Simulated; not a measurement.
The numbers below are computed, except where a source is named.
Species: No III. Configuration: [Rn] 5f14. Level of theory: Dirac Kohn-Sham, Wu-Cohen GGA, spin-unpolarised, spherical densities, point nucleus (a radial shooting solver on a logarithmic mesh with Libxc functionals).

Normalised radial functions P(r) = r R(r) (large component), r in bohr:

| r | 5d3/2 |
|---|---|
| 0.0006608 | 0.0001 |
| 0.0008884 | 0.0001 |
| 0.001185 | 0.0002 |
| 0.001593 | 0.0004 |
| 0.002142 | 0.0007 |
| 0.00288 | 0.0014 |
| 0.003872 | 0.0027 |
| 0.005205 | 0.0053 |
| 0.006943 | 0.0102 |
| 0.009334 | 0.0200 |
| 0.01255 | 0.0390 |
| 0.01687 | 0.0742 |
| 0.02268 | 0.1359 |
| 0.0305 | 0.2347 |
| 0.04068 | 0.3674 |
| 0.05469 | 0.5118 |
| 0.07353 | 0.5789 |
| 0.09886 | 0.4339 |
| 0.1329 | -0.0043 |
| 0.1787 | -0.5715 |
| 0.2383 | -0.8039 |
| 0.3204 | -0.3218 |
| 0.4308 | 0.6642 |
| 0.5792 | 1.3535 |
| 0.7787 | 1.2512 |
| 1.039 | 0.7122 |
| 1.396 | 0.2521 |
| 1.877 | 0.0539 |
| 2.524 | 0.0062 |
| 3.394 | 0.0003 |
| 4.563 | 0.0000 |

5d3/2: eigenvalue -170.52 eV, 2 radial nodes at r = 0.133, 0.355 bohr, <r> = 0.701 bohr, 90 % of the charge inside 1.02 bohr.

Run time: the calculation behind this took 0.31 s (wall time) on one thread of Arm Neoverse N1. The host was shared with other jobs.
